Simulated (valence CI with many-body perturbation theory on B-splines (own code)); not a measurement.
# Bh XLIII: one-electron terms

Computed by configuration interaction combined with many-body perturbation theory (CI+MBPT): five valence electrons over a frozen Dirac-Fock core [Kr] 4d10 4f14, radial functions for each j: 11 s, 11 p, 10 d, 8 f, 5 g, 2 h, with the one-electron correlation potential Σ1, the two-electron term Σ2, the three-electron term Σ3, Breit, model QED; selected CI, second order for the rest, scaled by the run's own slope (own B-spline code, finite nucleus).

No measured spectrum was set against this ion. As an estimate, large intervals hold to a few tenths of a per cent, small ones and those within an open d or f shell to about a per cent. The list stops below the first excitations out of the core. The start configuration was taken from a lighter ion of the sequence.

These are the spectroscopic orbitals of the CI (the correlating ones are not listed), shaped by the core and the other valence electrons. h is the expectation value of the core's Dirac-Fock operator, without the valence repulsion; Σ1 is computed up to l = 3 at one energy for each symmetry, that of its lowest orbital but kept below the first core excitation, so for empty shells it is not the orbital's own correlation shift; Breit and QED include the response of the core.

```
Orbital  h (hartree)  Σ1 (cm⁻¹)  Breit (cm⁻¹)  QED (cm⁻¹)  ⟨r⟩ (bohr)
  5s1/2      -78.361     -27616         19736       14679      0.4656
  6s1/2      -48.389      -9622          9057        6842      0.7574
  7s1/2      -32.955      -4657          4824        3727       1.120
  8s1/2       -23.91      -2673          2927        2272       1.550
  9s1/2      -18.143      -1692          1913        1489       2.050
 10s1/2      -14.239      -1143          1320        1029       2.620
  5p1/2      -74.597     -28209         29899        2843      0.4703
  6p1/2      -46.453      -9862         13788        1326      0.7720
  7p1/2      -31.839      -4862          7383         736       1.142
  8p1/2      -23.209      -2818          4529         453       1.580
  9p1/2      -17.675      -1795          2982         299       2.088
 10p1/2      -13.911      -1219          2069         208       2.665
  5p3/2      -67.002     -20033         12724        2976      0.5273
  6p3/2      -42.725      -7773          6161        1455      0.8425
  7p3/2      -29.712      -4017          4102         830       1.226
  8p3/2      -21.878      -2390          2562         520       1.678
  9p3/2      -16.787      -1549          1709         347       2.200
 10p3/2      -13.289      -1066          1197         243       2.792
  5d3/2      -61.279     -18395         10597        -464      0.5383
  6d3/2      -39.715      -7549          5273        -221      0.8697
  7d3/2      -27.941      -4050          3072        -126       1.267
  8d3/2      -20.748      -2462          1950       -78.8       1.734
  9d3/2      -16.021      -1619          1316       -52.7       2.271
  5d5/2       -59.93     -16766          7019        85.8      0.5525
  6d5/2      -39.025      -7010          3488        51.0      0.8865
  7d5/2      -27.536      -3784          2087        32.3       1.287
  8d5/2      -20.489      -2308          1322        21.5       1.757
  9d5/2      -15.845      -1522           891        15.0       2.297
  5f5/2       -52.98     -15145          3748        -555      0.5638
  6f5/2      -35.436      -6640          2023        -292      0.9170
  7f5/2      -25.425      -3660          1209        -174       1.337
  8f5/2      -19.139      -2264           783        -112       1.826
  5f7/2      -52.601     -14430          1940        -311      0.5692
  6f7/2      -35.234      -6313           996        -162      0.9232
  7f7/2      -25.303      -3474           591       -96.2       1.344
  8f7/2      -19.059      -2147           377       -61.8       1.835
  5g7/2      -46.086                     1003        -147      0.5626
  6g7/2      -31.997                      543        -103      0.9351
  7g7/2      -23.417                      310       -68.5       1.374
  5g9/2      -46.024                      100       -76.5      0.5644
  6g9/2      -31.948                     19.2       -58.0      0.9374
  7g9/2      -23.382                     -0.1       -39.1       1.377
  6h9/2      -30.664                                           0.8881
 6h11/2      -30.646                                           0.8889
```

Among the shells of the start configuration 5s2 5p3, Σ1 is largest in size for 5p1/2, where it is 0.17 % of h.

Lowest root of each symmetry, sizes in configuration state functions:

```
  J  Parity  Roots  Reference  Variational  Second order  Change by selected CI (cm⁻¹)  Change by second order (cm⁻¹)
1/2    even      2         80        31040        511834                        -11181                            -33
3/2    even      3        130        31994       1096295                        -11536                            -52
5/2    even      3        140        31999       1524936                        -12090                           -120
7/2    even      1        112        31999       1349759                        -10609                            -89
1/2     odd      2         90        30252        536197                        -10199                            -21
3/2     odd      3        154        29023        896485                         -9534                            -17
5/2     odd      2        171        31996       1509076                         -8948                            -54
```

Cost: the calculation behind this took 2 min of wall time on one thread of Arm Neoverse V2. The host was shared, so the time is rough.
